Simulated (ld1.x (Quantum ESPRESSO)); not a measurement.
## protactinium (Pa): excitation energies, all-electron against RRKJ

Pa, norm-conserving RRKJ (Kleinman–Bylander form), made with ld1.x (Quantum ESPRESSO) 7.5 (PBE, scalar-relativistic). Core [Xe] 4f14 5d10 6s2, reference 5f2 6p6 6d1 7s2 7p0. Waves: 6p (bound): rc 2.65 bohr; 6d (bound): rc 4.10 bohr; 5f (bound): rc 1.80 bohr; 7s (bound): rc 3.05 bohr. Local part: the s channel. Core correction: none.

Energies are relative to the spin-unpolarised reference configuration 5f2 6p6 6d1 7s2 7p0; without spin polarisation the order of configurations can differ from experiment. The frozen-core shift is the all-electron ΔE with the core orbitals held at their reference shape minus the fully relaxed ΔE.

```json
{"valence configuration": "5f2 6p6 6d1 7s1 7p0", "charge": "+1", "ΔE all-electron (eV)": "6.588", "error AE − PS (meV)": "-4.9", "frozen-core shift (meV)": "+3.7"}
{"valence configuration": "5f2 6p6 6d1 7s0 7p0", "charge": "+2", "ΔE all-electron (eV)": "18.413", "error AE − PS (meV)": "-23", "frozen-core shift (meV)": "+9.8"}
{"valence configuration": "5f2 6p6 6d0 7s0 7p0", "charge": "+3", "ΔE all-electron (eV)": "36.300", "error AE − PS (meV)": "+32", "frozen-core shift (meV)": "+23"}
{"valence configuration": "5f3 6p6 6d0 7s1 7p0", "charge": "+1", "ΔE all-electron (eV)": "6.938", "error AE − PS (meV)": "-231", "frozen-core shift (meV)": "+112"}
{"valence configuration": "5f1 6p6 6d2 7s2 7p0", "charge": "0", "ΔE all-electron (eV)": "1.019", "error AE − PS (meV)": "-51", "frozen-core shift (meV)": "+47"}
{"valence configuration": "5f2 6p6 6d0 7s2 7p1", "charge": "0", "ΔE all-electron (eV)": "1.599", "error AE − PS (meV)": "-284", "frozen-core shift (meV)": "+0.3"}
{"valence configuration": "5f3 6p6 6d1 7s0 7p0", "charge": "+1", "ΔE all-electron (eV)": "8.675", "error AE − PS (meV)": "-316", "frozen-core shift (meV)": "+110"}
```

Levels in the configuration 5f3 6p6 6d0 7s1 7p0:

```json
{"level": "5f", "all-electron (eV)": "-5.755", "pseudo (eV)": "-5.395"}
{"level": "6p", "all-electron (eV)": "-26.408", "pseudo (eV)": "-26.085"}
{"level": "7s", "all-electron (eV)": "-8.575", "pseudo (eV)": "-8.631"}
```

Cost: the calculation behind this took 4.7 s on one thread (processor not recorded).
